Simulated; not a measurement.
Q: Species: Am LI. Configuration: [Kr] 4d9 (the NIST ground configuration). All-electron calculation, Dirac Kohn-Sham, BLYP, spin-unpolarised, spherical densities, finite nucleus; open shells fill j = l - 1/2 first; Fermi nuclear charge, rms radius 5.9048 fm. Program: a radial shooting solver on a logarithmic mesh with Libxc functionals. Some entries of the table are withheld. Estimate them.

| orbital | occ. | eigenvalue (hartree) | <r> (bohr) |
|---|---|---|---|
| 1s1/2 | 2 | -4686.961 | 0.01302 |
| 2s1/2 | 2 | -959.2308 | 0.05379 |
| 2p1/2 | 2 | -930.2058 | 0.04332 |
| 2p3/2 | 4 | -765.0067 | 0.05397 |
| 3s1/2 | 2 | -310.2472 | 0.1393 |
| 3p1/2 | 2 | (1) | 0.1304 |
| 3p3/2 | 4 | (2) | 0.1488 |
| 3d3/2 | 4 | -237.1843 | (3) |
| 3d5/2 | 6 | -229.3759 | (4) |
| 4s1/2 | 2 | -137.1158 | 0.2854 |
| 4p1/2 | 2 | -131.1412 | 0.2807 |
| 4p3/2 | 4 | -118.7817 | 0.3094 |
| 4d3/2 | 4 | -109.5139 | 0.2973 |
| 4d5/2 | 5 | -107.0636 | 0.3050 |

A: 
(1) 3p1/2 eigenvalue (hartree): -297.0275
(2) 3p3/2 eigenvalue (hartree): -257.9498
(3) 3d3/2 <r> (bohr): 0.1281
(4) 3d5/2 <r> (bohr): 0.1334

Run time: the run behind this took 0.1 s of wall time on one thread (processor not recorded).
